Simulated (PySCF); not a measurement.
Al2(mu-F)2(H)4 (Al2F2H4), SMILES [F][AlH2].[F][AlH2] (of the two monomers; the molecule is their bridged dimer), neutral, multiplicity 1. Atoms are numbered in the order given.

```xyz
8

Al     0.0000     0.0000    -1.4144
Al     0.0000     0.0000     1.4144
F      0.0000     1.1887     0.0000
H     -1.4165     0.0000    -2.0995
H      1.4165     0.0000    -2.0995
F      0.0000    -1.1887     0.0000
H     -1.4165     0.0000     2.0995
H      1.4165     0.0000     2.0995
```
Charge 0, spin multiplicity 1.

Geometry optimised at ωB97X-D3(BJ)/def2-SVP. The isomer is the one that the SMILES or the coordinates give; other isomers of the formula were not compared.

Method: PySCF with PBE/def2-TZVP.

ESP charges are fitted to the potential on shells at 1.4 to 2.0 van der Waals radii. Atomic charges (e):

```tsv
atom	ESP fit	Löwdin	Mulliken
Al1	0.69	0.04	0.43
Al2	0.69	0.04	0.43
F3	-0.25	0.17	-0.25
H4	-0.22	-0.10	-0.09
H5	-0.22	-0.10	-0.09
F6	-0.25	0.17	-0.25
H7	-0.22	-0.10	-0.09
H8	-0.22	-0.10	-0.09
```
